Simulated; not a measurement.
Reactions of C2H3NO2 (`N#COCO`).

Gas-phase electronic energies from the program, PBE0-D4/def2-TZVP geometries. CBS: MP2 limit from def2 TZ/QZ plus the TZ coupled-cluster correction, frozen cores. This one scheme is used for every species. DFT in def2-TZVPP. Each species was taken in one conformer, which may not be the lowest.

```
                                                      reaction  PBE-D4 (eV)  HF/CBS(def2) (eV)  ωB97M-V (eV)  CCSD(T)/CBS(def2) (eV)
                            `N#COCO` + CH₃OH → `OCCO` + `N#CO`        -0.27              -0.17         -0.31                   -0.32
                           `N#COCO` + `OBO` → `OBOCO` + `N#CO`         0.13               0.12          0.10                    0.11
`N#COCO` + `[CH3][AlH][CH3]` → `[CH3][Al]([CH3])[C]#N` + `OCO`        -1.55              -1.77         -1.77                   -1.86
                           `N#COCO` + `C=N` → `C=NC#N` + `OCO`        -0.49              -0.41         -0.43                   -0.48
```

Largest T1 diagnostic: 0.016, for `C=NC#N`.

Wall times of runs on species here (4 to 11 atoms): PBE-D4/def2-TZVPP single point (11 runs), 1 to 3 s each; PBE0-D4/def2-TZVP vibrational analysis (7 runs), 11 s to 2.2 min each. They ran on 2 to 4 threads of various AMD EPYC, Arm Neoverse and Intel Xeon processors (where recorded). Some hosts were shared, and the program was a development build.
